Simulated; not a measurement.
The program was given this input:
Input:
```yaml
crystal:
  periodic: [false, false, false]
  atoms:
    - {symbol: C, position_ang: [-0.00131604, 0.04523262, -1.08238306]}
    - {symbol: Cl, position_ang: [0.00077875, -0.02676598, 0.64048998]}
    - {symbol: H, position_ang: [-0.03211593, 1.09416315, -1.42147319]}
    - {symbol: H, position_ang: [0.90873300, -0.42897516, -1.48626886]}
    - {symbol: H, position_ang: [-0.88195964, -0.48156210, -1.48628921]}
basis:
  gaussian:
    orbitals: 6-31G
hamiltonian:
  xc: pbe0
total_charge: 1
magnetization: {spin_polarized: true, initial_magnetization: 1}
```

Problem. Predict the <S^2> from PBE0/6-31G.

Solution. 0.751

Problem. What is the computed total energy (PBE0/6-31G)?

Solution. -499.438160 Ha

Problem. Estimate the number of basis functions that PBE0/6-31G returns for this input.

Solution. 28
